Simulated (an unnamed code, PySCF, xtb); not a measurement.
Gas-phase reaction R1 + R2 → P1, each structure at its B3LYP-D3(BJ)/def2-SVP stationary point, reached from a drawn start (curvature not checked).
R1, H9NSi3 (SMILES [SiH3]N([SiH3])[SiH3]) (charge 0, multiplicity 1):
```xyz
13

Si     0.2938     1.6702     0.4733
N      0.0162     0.0212    -0.0841
Si    -1.6226    -0.5154    -0.4488
Si     1.3318    -1.1509    -0.0400
H     -0.6802     2.5770    -0.1965
H      0.1193     1.8098     1.9510
H      1.6883     2.0675     0.1313
H     -2.3896     0.6274    -1.0192
H     -1.5575    -1.6344    -1.4302
H     -2.3466    -1.0022     0.7646
H      1.4550    -1.8202     1.2906
H      1.0779    -2.2012    -1.0656
H      2.6143    -0.4489    -0.3265
```
P1, H12N2Si3 (SMILES N.[SiH3]N([SiH3])[SiH3]) (charge 0, multiplicity 1):
```xyz
17

Si     0.051     0.641     0.204
N     -0.170    -1.047    -0.351
Si    -1.751    -1.605    -0.847
Si     1.205    -2.125    -0.396
H     -0.341     1.524    -0.927
H     -0.832     0.825     1.387
H      1.503     0.690     0.527
H     -2.704    -0.465    -0.694
H     -1.775    -2.054    -2.272
H     -2.239    -2.745    -0.012
H      1.817    -2.316     0.955
H      0.739    -3.453    -0.896
H      2.283    -1.628    -1.305
N      0.509     3.169     1.066
H     -0.346     3.729     1.051
H      0.861     3.199     2.024
H      1.191     3.661     0.487
```
R2: NH3 (SMILES N), charge 0, multiplicity 1.

P less R. No zero-point or thermal terms. One arrangement of each flexible species, with no search for the lowest. No counterpoise correction.

The values were computed with the unnamed code (Gaussian basis) for Hartree–Fock, density functionals and correlated methods; PySCF for the D3/D4 terms; xtb for the GFN methods. No computed number here is a measurement.

Q: One of these levels gives -4.26 kcal/mol for the reaction energy. Name it.
A. GFN2-xTB
B. BLYP-D3(BJ)/def2-TZVPPD
C. HF/aug-cc-pV(T+d)Z
D. PBE-D4/def2-TZVPPD

A: B, BLYP-D3(BJ)/def2-TZVPPD. The others give -0.54 (GFN2-xTB), -0.99 (HF/aug-cc-pV(T+d)Z), -5.37 (PBE-D4/def2-TZVPPD)

The unnamed code is a first-principles code.
